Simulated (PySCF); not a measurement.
H₂Cl₂FInS (SMILES S.[F][In]([Cl])[Cl]), singlet, geometry from GFN2-xTB (such geometries of metal compounds can be far from the true shape) (core potentials on In); DF-CAMB3LYP/def2-SVP (PySCF).

Here is a job for PySCF.
```python
from pyscf import gto, scf, dft

mol = gto.M(
    atom='''
In    0.217213    0.147662   -0.135341
F     0.333267    1.597873    1.273383
Cl    1.896695   -1.410357   -0.018418
Cl   -0.908718    0.778725   -2.032318
S    -1.718069   -0.690344    1.618464
H    -0.815588   -0.409837    2.560080
H    -2.133790    0.576775    1.578268
''',
    basis='def2-svp',
    ecp={'In': 'def2-svp'},
    charge=0,
    spin=0,
    verbose=4,
    max_memory=1800,
)

mf = dft.RKS(mol)
mf.xc = 'camb3lyp'
mf = mf.density_fit(auxbasis='def2-universal-jkfit')
mf.kernel()
```

### Question
Write the output that PySCF gives for this input, abridged.

### Answer

```
PySCF version 2.14.0

[INPUT] verbose = 4
[INPUT] num. atoms = 7
[INPUT] num. electrons = 82
[INPUT] charge = 0
[INPUT] spin (= nelec alpha-beta = 2S) = 0
[INPUT] symmetry False subgroup None
[INPUT] Mole.unit = angstrom
[INPUT] Symbol           X                Y                Z      unit          X                Y                Z       unit  Magmom
[INPUT]  1 In     0.217213000000   0.147662000000  -0.135341000000 AA    0.410473080695   0.279040739006  -0.255757423425 Bohr   0.0
[INPUT]  2 F      0.333267000000   1.597873000000   1.273383000000 AA    0.629783356355   3.019542351837   2.406345121677 Bohr   0.0
[INPUT]  3 Cl     1.896695000000  -1.410357000000  -0.018418000000 AA    3.584234091832  -2.665188467863  -0.034804975762 Bohr   0.0
[INPUT]  4 Cl    -0.908718000000   0.778725000000  -2.032318000000 AA   -1.717228144463   1.471576976352  -3.840524418024 Bohr   0.0
[INPUT]  5 S     -1.718069000000  -0.690344000000   1.618464000000 AA   -3.246679873105  -1.304561091737   3.058453702468 Bohr   0.0
[INPUT]  6 H     -0.815588000000  -0.409837000000   2.560080000000 AA   -1.541237950482  -0.774479685713   4.837850056977 Bohr   0.0
[INPUT]  7 H     -2.133790000000   0.576775000000   1.578268000000 AA   -4.032278707336   1.089946785496   2.982494271165 Bohr   0.0

nuclear repulsion = 489.67625523135
number of shells = 46
number of NR pGTOs = 207
number of NR cGTOs = 104
basis = def2-svp
ecp = {'In': 'def2-svp'}

******** <class 'pyscf.df.df_jk.DFRKS'> ********
method = DFRKS
initial guess = minao
damping factor = 0
level_shift factor = 0
DIIS = <class 'pyscf.scf.diis.CDIIS'>
diis_start_cycle = 1
diis_space = 8
diis_damp = 0
SCF conv_tol = 1e-09
SCF conv_tol_grad = None
SCF max_cycles = 50
direct_scf = False
XC library pyscf.dft.libxc version 7.1.2
    S. Lehtola, C. Steigemann, M. J. T. Oliveira, and M. A. L. Marques,  SoftwareX 7, 1–5 (2018)
XC functionals = camb3lyp
    T. Yanai, D. P. Tew, and N. C. Handy,  Chem. Phys. Lett. 393, 51 (2004)
radial grids:
    Treutler-Ahlrichs [JCP 102, 346 (1995); DOI:10.1063/1.469408] (M4) radial grids

becke partition: Becke, JCP 88, 2547 (1988); DOI:10.1063/1.454033
pruning grids: <function nwchem_prune>
grids dens level: 3
symmetrized grids: False
atomic radii adjust function: <function treutler_atomic_radii_adjust>
small_rho_cutoff = 0
Set gradient conv threshold to 3.16228e-05
Initial guess from minao.
tot grids = 112392
******** <class 'pyscf.df.df.DF'> ********
auxbasis = def2-universal-jkfit
Create RSH-DF object <pyscf.df.df.DF object> for omega=0.33
******** <class 'pyscf.df.df.DF'> ********
auxbasis = auxmol.basis = def2-universal-jkfit
init E= -1588.09825933762
  HOMO = -0.659214738034488  LUMO = -0.558173372883514  gap/eV = 2.74948
cycle= 1 E= -1608.37374274282  delta_E= -20.3  |g|= 1.96  |ddm|= 12.3
  HOMO = -0.0741380552643732  LUMO = -0.057184117789815  gap/eV = 0.46134
cycle= 2 E= -1605.35992795203  delta_E= 3.01  |g|= 3.96  |ddm|= 6.96
  HOMO = -0.319138410844797  LUMO = -0.00760031478883272  gap/eV = 8.47738
cycle= 3 E= -1609.20612791854  delta_E= -3.85  |g|= 0.992  |ddm|= 5.13
  HOMO = -0.343800294135583  LUMO = -0.0436214410611313  gap/eV = 8.16828
cycle= 4 E= -1609.38317305662  delta_E= -0.177  |g|= 0.278  |ddm|=    1
  HOMO = -0.376286868561926  LUMO = -0.0345623809348309  gap/eV = 9.29880
cycle= 5 E= -1609.39624912191  delta_E= -0.0131  |g|= 0.0627  |ddm|= 0.252
  HOMO = -0.37375717153078  LUMO = -0.0324343384019997  gap/eV = 9.28787
cycle= 6 E= -1609.39716568272  delta_E= -0.000917  |g|= 0.0233  |ddm|= 0.0814
  HOMO = -0.376334380574935  LUMO = -0.0334503692293522  gap/eV = 9.33035
cycle= 7 E= -1609.39729240828  delta_E= -0.000127  |g|= 0.00258  |ddm|= 0.0295
  HOMO = -0.376228370238381  LUMO = -0.0332837491698861  gap/eV = 9.33200
cycle= 8 E= -1609.3972964976  delta_E= -4.09e-06  |g|= 0.000725  |ddm|= 0.00777
  HOMO = -0.376356439460144  LUMO = -0.0333033576503722  gap/eV = 9.33495
cycle= 9 E= -1609.39729671193  delta_E= -2.14e-07  |g|= 0.000232  |ddm|= 0.00155
  HOMO = -0.376311704584962  LUMO = -0.0332947057850356  gap/eV = 9.33397
cycle= 10 E= -1609.39729673677  delta_E= -2.48e-08  |g|= 6.35e-05  |ddm|= 0.000549
  HOMO = -0.376317797703675  LUMO = -0.0332941682035495  gap/eV = 9.33415
cycle= 11 E= -1609.39729673884  delta_E= -2.08e-09  |g|= 1.44e-05  |ddm|= 0.000147
  HOMO = -0.376318069508126  LUMO = -0.033295252654341  gap/eV = 9.33413
cycle= 12 E= -1609.397296739  delta_E= -1.55e-10  |g|= 3.26e-06  |ddm|= 4.68e-05
  HOMO = -0.376317890156961  LUMO = -0.0332949374932977  gap/eV = 9.33413
Extra cycle  E= -1609.397296739  delta_E= -1.82e-12  |g|= 2.54e-06  |ddm|= 8.56e-06
converged SCF energy = -1609.397296739
```
